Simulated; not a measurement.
Species: Zr+. Configuration: [Kr] 4d1.5 5s1 6s0.5 (fractional occupations, a model configuration). Calculated with a radial shooting solver on a logarithmic mesh with Libxc functionals: Dirac Kohn-Sham, BLYP, spin-unpolarised, spherical densities, finite nucleus; open shells fill j = l - 1/2 first; Fermi nuclear charge, rms radius 4.2694 fm.

Unscreened Slater integrals over Kohn-Sham orbitals (cm^-1). Large and small components are both included. Empty in this configuration: 4d5/2.

F0(6s1/2,6s1/2): 26082
F0(6s1/2,5s1/2): 32403
G0(6s1/2,5s1/2): 1968.6
F0(6s1/2,4d3/2): 34168
G2(6s1/2,4d3/2): 2080.4
F0(6s1/2,4p3/2): 35064
G1(6s1/2,4p3/2): 1058.5
F0(6s1/2,4d5/2): 34144
G2(6s1/2,4d5/2): 2097.3
F0(5s1/2,5s1/2): 60176
F0(5s1/2,4d3/2): 70463
G2(5s1/2,4d3/2): 17617
F0(5s1/2,4p3/2): 75134
G1(5s1/2,4p3/2): 5883.0
F0(5s1/2,4d5/2): 70334
G2(5s1/2,4d5/2): 17891
F0(4d3/2,4d3/2): 98281
F2(4d3/2,4d3/2): 48607
F0(4d3/2,4p3/2): 115110
F2(4d3/2,4p3/2): 54110
G1(4d3/2,4p3/2): 65927
G3(4d3/2,4p3/2): 39860
F0(4d3/2,4d5/2): 97866
F2(4d3/2,4d5/2): 48398
G2(4d3/2,4d5/2): 48388
G4(4d3/2,4d5/2): 31272
F0(4p3/2,4p3/2): 144350
F2(4p3/2,4p3/2): 75797
F0(4p3/2,4d5/2): 114440
F2(4p3/2,4d5/2): 53580
G1(4p3/2,4d5/2): 65058
G3(4p3/2,4d5/2): 39330
F0(4d5/2,4d5/2): 97458
F2(4d5/2,4d5/2): 48197
F4(4d5/2,4d5/2): 31146

Cost: the calculation behind this needed 0.13 s of wall time on one thread of Arm Neoverse V2. The host was shared with other jobs, which can slow a run.
